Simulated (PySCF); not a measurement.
H4Ge, triplet, at the geometry of the source list (a higher spin typed on purpose: for a closed-shell molecule this is an excited state); CASSCF(2,3)/6-31G run with PySCF.

Starting point, a job that works:

The PySCF input:
```python
from pyscf import gto, scf, mcscf
import numpy

mol = gto.Mole()
mol.atom = '''
    Ge   -0.000100    0.000500    0.003800
    H    -0.617300   -0.844500   -1.047400
    H     0.543700   -0.864300    1.078700
    H    -1.023700    0.914700    0.565000
    H     1.097400    0.793700   -0.600100
'''
mol.basis = '6-31g'
mol.charge = 0
mol.spin = 2
mol.verbose = 4
mol.build()

mf = scf.ROHF(mol)
mf.kernel()
mc = mcscf.CASSCF(mf, 3, 2)
mc.fix_spin_(ss=2.0)
mc.kernel()
occ = numpy.linalg.eigvalsh(mc.fcisolver.make_rdm1(mc.ci, mc.ncas, mc.nelecas))[::-1]
ss = mc.fcisolver.spin_square(mc.ci, mc.ncas, mc.nelecas)[0]
print('natural occupations', occ.round(4), ' <S^2>', round(ss, 4))
```

It converges to -2076.93975 Eh. This is not the lowest triplet solution at this geometry: the ROHF iterations pass through -2076.95110 Eh before settling on this higher one, and the CASSCF stays on it.

Edit:
```diff
 mf.kernel()
-mc = mcscf.CASSCF(mf, 3, 2)
+mc = mcscf.CASSCF(mf, 2, 3)
 mc.fix_spin_(ss=2.0)
```

Problem. Predict the outcome of the edited job.

Solution. The numbers of orbitals and electrons are swapped; PySCF takes orbitals first. The run stops with an error: `AssertionError`.

Edit:
```diff
 mf.kernel()
-mc = mcscf.CASSCF(mf, 3, 2)
+mc = mcscf.CASSCF(mf, 3, 3)
 mc.fix_spin_(ss=2.0)
```

Problem. Predict the outcome of the edited job.

Solution. The active electrons leave an odd number for the core. The run stops with an error: `AssertionError`.

Edit:
```diff
 mc.fix_spin_(ss=2.0)
+mc.max_cycle_macro = 1
 mc.kernel()
```

Problem. What happens when this is run?

Solution. max_cycle_macro is too small. The program accepts it and gives the same energy as the correct input, -2076.93975 Eh, so here the slip does no harm. A triplet of two electrons in three orbitals is a single determinant, so the ROHF start is already stationary and one macro iteration is enough.
